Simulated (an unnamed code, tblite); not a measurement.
Cost and result up the ladder for W(NH)2(OMe)2 (C2H8N2O2W) (15 atoms). The state is a singlet with charge 0. Geometry: PBE-D4/def2-SVP.

```xyz
15

W     0.1970    0.0876   -0.0950
N     1.7264   -0.6086   -0.6551
H     2.6707   -0.6302   -1.0452
N     0.2371    1.8407   -0.3499
H     0.6343    2.7343   -0.6482
O    -0.0119   -0.2575    1.7652
C     0.5755    0.1022    2.9898
H     0.6030    1.2084    3.1169
H     1.6156   -0.2877    3.0675
H    -0.0219   -0.3310    3.8208
O    -1.2337   -0.6602   -1.1037
C    -1.6543   -0.7723   -2.4394
H    -1.8426    0.2291   -2.8887
H    -2.6004   -1.3543   -2.4756
H    -0.8947   -1.3003   -3.0596
```

The unnamed code on 4 threads of Arm Neoverse V2 on a shared host; xTB runs through tblite. Times are rough, summed over both states, and most runs start from the orbitals of an earlier one. PBE0-D4/def2-TZVP serves as the yardstick here, not as an exact answer. The other state is a doublet.

In the def2 sets W takes a core potential; there is no spin–orbit coupling. The xTB rows come from tblite.

Raw xTB energies of ions are shifted by several eV.

```json
{"level": "GFN2-xTB", "functions": "41"}
{"level": "GFN1-xTB", "functions": "49"}
{"level": "PBE-D4/def2-TZVP", "functions": "274", "wall time": "11 s"}
{"level": "PBE0-D4/def2-TZVP", "functions": "274", "wall time": "22 s"}
{"level": "r2SCANh-D4/def2-TZVP (with forces)", "functions": "274", "wall time": "32 s"}
```

Task: Estimate what each level gives for the vertical IE (eV).

Result: 
```csv
level,vertical IE (eV),difference from PBE0-D4/def2-TZVP (eV)
GFN2-xTB,12.36,3.57
GFN1-xTB,13.05,4.25
PBE-D4/def2-TZVP,8.46,-0.34
PBE0-D4/def2-TZVP,8.79,0.00
r2SCANh-D4/def2-TZVP (with forces),8.68,-0.12
```
